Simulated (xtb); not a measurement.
CH2F, charge +1, singlet, at a GFN2-xTB geometry (a state made from the parent by changing its charge); GFN0-xTB run with xtb.

xtb was given this input:
```
$ xtb mol.xyz --gfn 0 --chrg 1 --etemp 1000 --json

# file mol.xyz
4

C     -0.58595132     0.05091825    -0.00330307
F      0.63592722    -0.05526108     0.00358479
H     -1.18862385    -0.87973611    -0.00226358
H     -1.01901322     1.07157633    -0.01018111
```

Write the output that xtb gives for this input, abridged.


```
   ID    Z sym.   atoms
    1    6 C      1
    2    9 F      2
    3    1 H      3, 4

           -------------------------------------------------
          |                Calculation Setup                |
           -------------------------------------------------

           -------------------------------------------------
          |                 G F N 0 - x T B                 |
           -------------------------------------------------

          ...................................................
          :                      SETUP                      :
          :.................................................:
          :  # basis functions                  12          :
          :  # atomic orbitals                  12          :
          :  # shells                            8          :
          :  # electrons                        12          :
          :  electronic temp.         1000.0000000     K    :
          :  accuracy                    1.0000000          :
          :  -> integral cutoff          0.2500000E+02      :
          :  -> integral neglect         0.1000000E-07      :
          ...................................................

         :::::::::::::::::::::::::::::::::::::::::::::::::::::
         ::                     SUMMARY                     ::
         :::::::::::::::::::::::::::::::::::::::::::::::::::::
         :: total energy              -5.223158573998 Eh    ::
         :: gradient norm              0.013467134321 Eh/a0 ::
         :: HOMO-LUMO gap              2.817661506938 eV    ::
         ::.................................................::
         :: H0 energy                 -6.756188187910 Eh    ::
         :: repulsion energy           0.070561777877 Eh    ::
         :: electrostat energy         1.472073589084 Eh    ::
         :: -> Gsolv                   0.000000000000 Eh    ::
         ::    -> Gsasa                0.000000000000 Eh    ::
         ::    -> Gshift               0.000000000000 Eh    ::
         :: dispersion energy         -0.000173581826 Eh    ::
         :: short-range corr.         -0.009432171223 Eh    ::
         :: add. restraining           0.000000000000 Eh    ::
         :: total charge               1.000000000000 e     ::
         :::::::::::::::::::::::::::::::::::::::::::::::::::::

           -------------------------------------------------
          |                Property Printout                |
           -------------------------------------------------

    * Orbital Energies and Occupations

         #    Occupation            Energy/Eh            Energy/eV
      -------------------------------------------------------------
         1        2.0000           -0.8382426             -22.8097
         2        2.0000           -0.6007835             -16.3481
         3        2.0000           -0.5494121             -14.9503
         4        2.0000           -0.4833566             -13.1528
         5        2.0000           -0.4749716             -12.9246
         6        2.0000           -0.4313278             -11.7370 (HOMO)
         7        0.0000           -0.3277806              -8.9194 (LUMO)
         8                         -0.1242906              -3.3821
         9                         -0.1022703              -2.7829
        10                          0.1275965               3.4721
        11                          0.2900882               7.8937
        12                          0.3405833               9.2677
      -------------------------------------------------------------
                  HL-Gap            0.1035472 Eh            2.8177 eV
             Fermi-level            0.0000000 Eh            0.0000 eV

     #   Z          covCN         q      C6AA      α(0)
     1   6 C        2.629     0.451    20.595     7.399
     2   9 F        0.785    -0.077    10.088     3.659
     3   1 H        0.922     0.313     0.672     1.282
     4   1 H        0.922     0.313     0.672     1.282

 Mol. C6AA /au·bohr⁶  :         85.721568
 Mol. C8AA /au·bohr⁸  :       1834.717855
 Mol. α(0) /au        :         13.622716

Wiberg/Mayer (AO) data.
largest (>0.10) Wiberg bond orders for each atom

 ---------------------------------------------------------------------------
     #   Z sym  total        # sym  WBO       # sym  WBO       # sym  WBO
 ---------------------------------------------------------------------------
     1   6 C    3.727 --     2 F    1.783     3 H    0.972     4 H    0.972
     2   9 F    1.863 --     1 C    1.783
     3   1 H    1.009 --     1 C    0.972
     4   1 H    1.009 --     1 C    0.972
 ---------------------------------------------------------------------------

Topologies differ in total number of bonds
Writing topology from bond orders to xtbtopo.mol

 dipole moment from electron density (au)
     X       Y       Z
  -0.4900   0.0426  -0.0028  total (Debye):    1.250

           -------------------------------------------------
          | TOTAL ENERGY               -5.223158573998 Eh   |
          | GRADIENT NORM               0.013467134321 Eh/α |
          | HOMO-LUMO GAP               2.817661506938 eV   |
           -------------------------------------------------

normal termination of xtb
```
